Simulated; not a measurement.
Reactions of C4H8O (`CC1(O)CC1`).

Isolated molecules relaxed with PBE0-D4/def2-TZVP; ΔE leaves out vibrations. CCSD(T)/CBS is the MP2 limit (def2-TZVPP, def2-QZVPP) plus CCSD(T) − MP2 in def2-TZVPP, frozen cores. This one scheme is used for every species, atoms too. Functionals use def2-TZVPP. No spin–orbit coupling; open shells (•) take unrestricted orbitals. Spin–orbit coupling would lower the free atoms: a little for C, O. For Ge, Se outer-core shells are correlated without core-valence functions, so the limit isn't a true one: a few kJ/mol of doubt a bond, and 10 to 20 or more in all where bonds break to atoms. Scalar relativity is left out up to krypton. One conformer a species, not always the lowest.

```json
{"reaction": "`CC1(O)CC1` → `C=C(C)OC`", "ωB97X-V (kJ/mol)": "1", "MP2/CBS(def2) (kJ/mol)": "4", "CCSD/CBS(def2) (kJ/mol)": "-5", "CCSD(T)/CBS(def2) (kJ/mol)": "-7"}
{"reaction": "`CC1(O)CC1` → `C=COCC`", "ωB97X-V (kJ/mol)": "10", "MP2/CBS(def2) (kJ/mol)": "13", "CCSD/CBS(def2) (kJ/mol)": "2", "CCSD(T)/CBS(def2) (kJ/mol)": "1"}
{"reaction": "`CC1(O)CC1` + `O[SiH2][S][GeH3]` → `CO[SiH2][S][GeH3]` + `OC1CC1`", "ωB97X-V (kJ/mol)": "67", "MP2/CBS(def2) (kJ/mol)": "80", "CCSD/CBS(def2) (kJ/mol)": "73", "CCSD(T)/CBS(def2) (kJ/mol)": "75"}
{"reaction": "`CC1(O)CC1` → `CC1(C)CO1`", "ωB97X-V (kJ/mol)": "6", "MP2/CBS(def2) (kJ/mol)": "9", "CCSD/CBS(def2) (kJ/mol)": "9", "CCSD(T)/CBS(def2) (kJ/mol)": "7"}
{"reaction": "`CC1(O)CC1` + H₂Se → `OC1([SeH])CC1` + CH₄", "ωB97X-V (kJ/mol)": "3", "MP2/CBS(def2) (kJ/mol)": "-6", "CCSD/CBS(def2) (kJ/mol)": "4", "CCSD(T)/CBS(def2) (kJ/mol)": "1"}
{"reaction": "`CC1(O)CC1` → `C=CCCO`", "ωB97X-V (kJ/mol)": "6", "MP2/CBS(def2) (kJ/mol)": "1", "CCSD/CBS(def2) (kJ/mol)": "-10", "CCSD(T)/CBS(def2) (kJ/mol)": "-11"}
{"reaction": "`CC1(O)CC1` → 4 C• + 8 H• + O•", "ωB97X-V (kJ/mol)": "5244", "MP2/CBS(def2) (kJ/mol)": "5315", "CCSD/CBS(def2) (kJ/mol)": "5157", "CCSD(T)/CBS(def2) (kJ/mol)": "5229"}
{"reaction": "`CC1(O)CC1` → `[CH2]` (triplet) + `OC1CC1`", "ωB97X-V (kJ/mol)": "463", "MP2/CBS(def2) (kJ/mol)": "468", "CCSD/CBS(def2) (kJ/mol)": "442", "CCSD(T)/CBS(def2) (kJ/mol)": "454"}
{"reaction": "`CC1(O)CC1` → `CCC(C)=O`", "ωB97X-V (kJ/mol)": "-91", "MP2/CBS(def2) (kJ/mol)": "-86", "CCSD/CBS(def2) (kJ/mol)": "-94", "CCSD(T)/CBS(def2) (kJ/mol)": "-94"}
{"reaction": "`CC1(O)CC1` → `CCCC=O`", "ωB97X-V (kJ/mol)": "-60", "MP2/CBS(def2) (kJ/mol)": "-56", "CCSD/CBS(def2) (kJ/mol)": "-64", "CCSD(T)/CBS(def2) (kJ/mol)": "-64"}
```

Largest T1 diagnostic: 0.013, for `CCC(C)=O`.

Wall times of runs on species here (3 to 13 atoms): PBE0-D4/def2-TZVPP single point (14 runs), 0.25 to 3.8 s each on 2 to 4 threads, plus one NVIDIA H100 GPU for one of the runs; wB97X-V/def2-TZVPP single point (14 runs), 0.75 to 9.5 s each on 2 to 4 threads, plus one NVIDIA H100 GPU for one of the runs; MP2/def2-QZVPP single point (11 runs), 7 to 35 s each on 2 to 4 threads, plus one NVIDIA H100 GPU for one of the runs; CCSD(T)/def2-TZVPP single point (14 runs), 0.55 s to 4.9 min each on 2 to 4 threads, plus one NVIDIA H100 GPU for one of the runs. They ran on various AMD EPYC, Arm Neoverse and Intel Xeon processors (where recorded). Some hosts and some GPUs were shared with other jobs. The program was a development build.
